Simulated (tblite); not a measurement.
C₁₀H₁₂O.
Atom-mapped SMILES: `[CH3:1][O:2][c:3]1[c:4]([CH3:5])[cH:6][cH:7][c:8]2[c:9]1[CH2:10][CH2:11]2` (hydrogens: H12, H13, H14 on C1; H15, H16, H17 on C5; H18 on C6; H19 on C7; H20, H21 on C10; H22, H23 on C11)

Computed geometry: GFN2-xTB, gas phase.

Task: Give the optimised bond lengths and angles.

Result: 
```csv
bond,length (Å)
C1–O2,1.406
O2–C3,1.366
C3–C4,1.413
C4–C5,1.499
C4–C6,1.384
C6–C7,1.396
C7–C8,1.369
C8–C9,1.396
C9–C10,1.514
C10–C11,1.553
C3–C9,1.378
C8–C11,1.506
"C1–H12, C1–H13, C1–H14",1.092
"C5–H15, C5–H16, C5–H17",1.088
C6–H18,1.081
C7–H19,1.079
"C10–H20, C10–H21",1.089
"C11–H22, C11–H23",1.089
```

Bonds in one row agree within 0.01 Å and their mean is given. A selection of angles:
```csv
angle,degrees
O2–C1–H12,111.4
O2–C1–H13,106.1
H12–C1–H13,109.3
C1–O2–C3,116.8
O2–C3–C4,116.5
O2–C3–C9,127.4
C4–C3–C9,116.1
C3–C4–C5,118.0
C3–C4–C6,120.9
C5–C4–C6,121.1
C4–C5–H15,110.1
C4–C5–H16,111.0
H15–C5–H16,109.1
H15–C5–H17,107.3
C4–C6–C7,122.9
C4–C6–H18,118.1
C7–C6–H18,119.0
C6–C7–C8,115.3
C6–C7–H19,121.2
C8–C7–H19,123.5
C7–C8–C9,123.1
C7–C8–C11,143.6
C9–C8–C11,93.3
C8–C9–C10,92.6
C3–C9–C8,121.7
C3–C9–C10,145.7
C9–C10–C11,87.0
C9–C10–H20,115.4
C11–C10–H20,114.3
H20–C10–H21,109.1
C10–C11–H22,114.8
C8–C11–C10,87.0
C8–C11–H22,114.9
H22–C11–H23,109.1
```

Torsions: C1–O2–C3–C4 180° (antiperiplanar); C8–C9–C10–C11 0° (synperiplanar); C9–C10–C11–C8 0° (synperiplanar); C7–C8–C11–C10 180° (antiperiplanar).

The 6-membered ring C3–C4–C6–C7–C8–C9 has internal angles of 115.3° to 123.1°; it is planar, 0.00 Å rms from its mean plane, widest ring torsion 0°. The 11 heavy atoms lie in one plane (0.000 Å rms). The C–O distances run from 1.366 Å (O2–C3, drawn single) to 1.406 Å (C1–O2, drawn single), a spread of 0.040 Å. O2 (aryl ether oxygen) is bent (angle 116.8°). The C–C distances run from 1.369 Å (C7–C8, aromatic) to 1.553 Å (C10–C11, drawn single), a spread of 0.184 Å. The 4-membered ring C8–C9–C10–C11 has internal angles of 87.0° to 93.3°; it is planar, 0.00 Å rms from its mean plane, widest ring torsion 0°. Of the pairs four or more bonds apart, C1···C10 is among the closest relative to their van der Waals radii: 3.22 Å, 95 % of the sum of Bondi's values.

Its GFN2-xTB frequencies are all real (lowest 69 cm⁻¹). One conformer, not necessarily the lowest.

The run took 1.5 s of wall time on Arm Neoverse V1, one thread, no GPU, on a shared host. This is the geometry optimisation.
